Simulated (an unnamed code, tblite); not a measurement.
M(CO)Br with several metals: gap (eV) at several levels, gas phase, relaxed structures; the unnamed code, xTB through tblite. Core potentials for Ag, Au in the def2 sets, no spin–orbit coupling. Names give formal oxidation states. The structures are stationary points that may keep the symmetry of their start.

| species | state | geometry | GFN2-xTB | PBE-D4/def2-SVP | r2SCAN-D4/def2-TZVP | PBE0-D4/def2-TZVP | r2SCAN0-D4/def2-TZVP |
| --- | --- | --- | --- | --- | --- | --- | --- |
| Cu(CO)Br (CuCBrO) | singlet | PBE0-D4/def2-SVP | 1.65 | 2.80 | 3.29 | 4.82 | 5.08 |
| Au(CO)Br (AuCBrO) | singlet | r2SCAN-D4/def2-SVP | 1.33 | 3.34 | 3.82 | 5.36 | 5.63 |
| Ag(CO)Br (AgCBrO) | singlet | PBE0-D4/def2-SVP | 1.89 | 2.62 | 3.06 | 4.62 | 4.88 |

(1) Estimate the column for PBE-D4/def2-TZVPD.

(1) Cu(CO)Br (CuCBrO) 2.94; Au(CO)Br (AuCBrO) 3.44; Ag(CO)Br (AgCBrO) 2.71.

Over the 3 species that have every level, the mean is 1.62 at GFN2-xTB, 2.92 at PBE-D4/def2-SVP, 3.03 at PBE-D4/def2-TZVPD, 3.39 at r2SCAN-D4/def2-TZVP, 4.93 at PBE0-D4/def2-TZVP, 5.19 at r2SCAN0-D4/def2-TZVP. Orbital gaps grow with the share of exact exchange and aren't one observable across functionals.

The unnamed code was a development build.
